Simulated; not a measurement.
The numbers below are computed, except where a source is named.
The oxygen ion O2+, 6 electrons, occupied as [He] 2s2 2p2. Level of theory: scalar-relativistic Kohn-Sham, PBE, spin-polarised, spherical densities, finite nucleus; open shells are filled with parallel spins first; Fermi nuclear charge, rms radius 2.6991 fm (a radial shooting solver on a logarithmic mesh with Libxc functionals).

Local quantities along the radius. ELF = 1/(1 + alpha^2) is the electron localisation function; alpha = (tau - tau_W)/tau_unif compares the Pauli kinetic energy density with that of the uniform gas (summed over spins); r v_xc is r times the local exchange-correlation potential of spin up (hartree bohr); s = |grad rho|/(2 (3 pi^2)^(1/3) rho^(4/3)) is the reduced gradient. tau is taken from the large components.

| r (bohr) | ELF | alpha | r v_xc | s |
|---|---|---|---|---|
| 0.01279 | 1.000 | 0.002568 | -0.1134 | 0.4128 |
| 0.01562 | 1.000 | 0.002730 | -0.1301 | 0.4177 |
| 0.01923 | 1.000 | 0.002954 | -0.1507 | 0.4246 |
| 0.02349 | 1.000 | 0.003246 | -0.1740 | 0.4332 |
| 0.02892 | 1.000 | 0.003665 | -0.2021 | 0.4448 |
| 0.03533 | 1.000 | 0.004235 | -0.2330 | 0.4591 |
| 0.04349 | 1.000 | 0.005103 | -0.2691 | 0.4782 |
| 0.05312 | 1.000 | 0.006371 | -0.3074 | 0.5018 |
| 0.06489 | 1.000 | 0.008377 | -0.3482 | 0.5322 |
| 0.07989 | 1.000 | 0.01192 | -0.3917 | 0.5735 |
| 0.09758 | 1.000 | 0.01812 | -0.4322 | 0.6260 |
| 0.1201 | 0.999 | 0.03099 | -0.4693 | 0.6992 |
| 0.1467 | 0.997 | 0.05824 | -0.4959 | 0.7941 |
| 0.1807 | 0.984 | 0.1286 | -0.5101 | 0.9265 |
| 0.2207 | 0.910 | 0.3144 | -0.5097 | 1.087 |
| 0.2695 | 0.591 | 0.8315 | -0.5013 | 1.242 |
| 0.3318 | 0.195 | 2.032 | -0.4835 | 1.230 |
| 0.4053 | 0.108 | 2.880 | -0.4517 | 0.8471 |
| 0.499 | 0.222 | 1.869 | -0.5639 | 0.4145 |
| 0.6095 | 0.584 | 0.8446 | -0.6795 | 0.3435 |
| 0.7504 | 0.830 | 0.4522 | -0.7664 | 0.4702 |
| 0.9166 | 0.892 | 0.3473 | -0.8079 | 0.6622 |
| 1.119 | 0.895 | 0.3430 | -0.7927 | 0.9229 |
| 1.378 | 0.851 | 0.4184 | -0.7068 | 1.332 |
| 1.684 | 0.724 | 0.6168 | -0.5807 | 1.990 |
| 2.073 | 0.431 | 1.148 | -0.4900 | 3.260 |
| 2.532 | 0.126 | 2.632 | -0.4298 | 5.812 |
| 3.117 | 0.015 | 8.243 | -0.3028 | 12.16 |
| 3.807 | 0.001 | 33.67 | -0.1659 | 28.86 |

On this mesh the ELF has minima near r = 0.41 bohr, which separate the shells, and maxima near 1.0 (0.90).

Self-consistent cycle (total energy in hartree, residual of the potential): 1: -73.066528, 2e+00; 2: -73.177353, 1e+00; 3: -73.250526, 5e-02; 4: -73.250731, 3e-02; 5: -73.250775, 2e-03; 6: -73.250776, 2e-05; 7: -73.250776, 2e-05; 8: -73.250776, 6e-07; 9: -73.250776, 3e-07; 10: -73.250776, 3e-07; 11: -73.250776, 3e-07; 12: -73.250776, 5e-09; 13: -73.250776, 4e-09; 14: -73.250776, 1e-09.

Run time: the calculation behind this took 0.07 s on one thread (processor not recorded).
